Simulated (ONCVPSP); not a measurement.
# Fr: ONCV pseudisation with LDA (Perdew-Zunger), scalar-relativistic reference atom.

Fr, optimised norm-conserving Vanderbilt (ONCV), made with ONCVPSP 4.0.1 (LDA (Perdew-Zunger), scalar-relativistic). Core [Xe] 4f14 5d10, reference 6s2 6p6 6d1. Waves: 6s: rc 2.45 bohr, ncon 4, nbas 9, qcut 4.9 1/bohr, 2 projectors, debl 2.3 Ha; 6p: rc 2.55 bohr, ncon 4, nbas 9, qcut 2.6 1/bohr, 1 projector; 6d: rc 4.00 bohr, ncon 3, nbas 7, qcut 2.4 1/bohr, 2 projectors, debl 3 Ha. Local part: polynomial inside 1.60 bohr (lpopt 5, dvloc0 0 Ha). Core correction: Teter function, fcfact 1.5, rcfact 1.2.

* Cutoffs needed: 8.4 Ha and 37 Ha (the cutoffs (Ha) at which the residual kinetic energy of the hardest occupied pseudo-wave falls to 1 and 0.1 mHa per electron) The cutoffs count occupied waves only; projector 2 of the d channel, the hardest unoccupied one, needs 25 Ha at the loose tolerance.
* Ghost test: ghosts flagged at negative energy: s at -50.7 eV, p at -10.1 eV; GHOST(+) flagged for d at 85.1 eV; a true bound ghost makes a file unfit for plane-wave use
* Configuration tests: 1 of 4 tests not solved or not reliable
* rms error of d²Exc/dni dnj: 5.85 mHa without and 4.11 mHa with the model core

Run time: the ONCVPSP run behind this took 5.4 s (wall time) on one thread (processor not recorded).
